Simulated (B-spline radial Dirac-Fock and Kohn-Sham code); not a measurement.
**Form factor and incoherent scattering function of Bh³⁴⁺**

System: bohrium as Bh³⁴⁺, [Xe] 4f14 5d5 (predicted ground configuration).

Input of the calculation (task.json; shells as n, l, electrons):

```json
{"items": [{
  "Z": 107,
  "q": 34,
  "cfg": [[1, 0, 2], [2, 0, 2], [2, 1, 6], [3, 0, 2], [3, 1, 6], [3, 2, 10], [4, 0, 2], [4, 1, 6], [4, 2, 10], [4, 3, 14], [5, 0, 2], [5, 1, 6], [5, 2, 5]],
  "A": 270,
  "rrms": 5.9733,
  "do": ["scatter"],
  "s": [0.0, 0.04, 0.05, 0.06, 0.08, 0.1, 0.12, 0.16, 0.2, 0.26, 0.33, 0.42, 0.53, 0.68, 0.86, 1.1, 1.4, 1.78, 2.27, 2.89, 3.69, 4.7, 5.98],
  "pz": [0, 0.1, 0.2, 0.3, 0.4, 0.5, 0.6, 0.8, 1.0, 1.2, 1.4, 1.6, 1.8, 2.0, 2.5, 3.0, 4.0, 5.0, 7.0, 10.0, 15.0, 20.0, 30.0, 40.0, 60.0, 100.0],
  "hv_scatter": [5000, 8047.8, 10000, 17479.3, 50000, 100000, 200000, 1000000]
}]}
```

Run with: `python xray_run.py task.json out`

Method: configuration-average Dirac-Fock orbitals. Computed with an atomic code on a B-spline grid. f₀ is the Fourier transform of the spherical electron density, S the Waller-Hartree incoherent function, and s = sin θ/λ.

```
s (Å⁻¹)      f₀       S
      0  73.000   0.000
   0.04  72.915   0.070
   0.05  72.868   0.109
   0.06  72.809   0.157
   0.08  72.662   0.277
    0.1  72.473   0.431
   0.12  72.243   0.617
   0.16  71.665   1.081
    0.2  70.935   1.659
   0.26  69.575   2.707
   0.33  67.633   4.150
   0.42  64.684   6.232
   0.53  60.609   8.932
   0.68  54.706  12.614
   0.86  47.855  16.832
    1.1  40.029  22.036
    1.4  32.598  27.652
   1.78  25.799  33.259
   2.27  19.670  39.082
   2.89  15.154  45.351
   3.69  12.224  51.791
    4.7   9.471  57.159
   5.98   6.769  61.362
```

f₀ starts at the number of electrons, 73, and has fallen to half at s ≈ 1.24 Å⁻¹. The sum of ⟨r²⟩ over the electrons is 7.201 bohr².
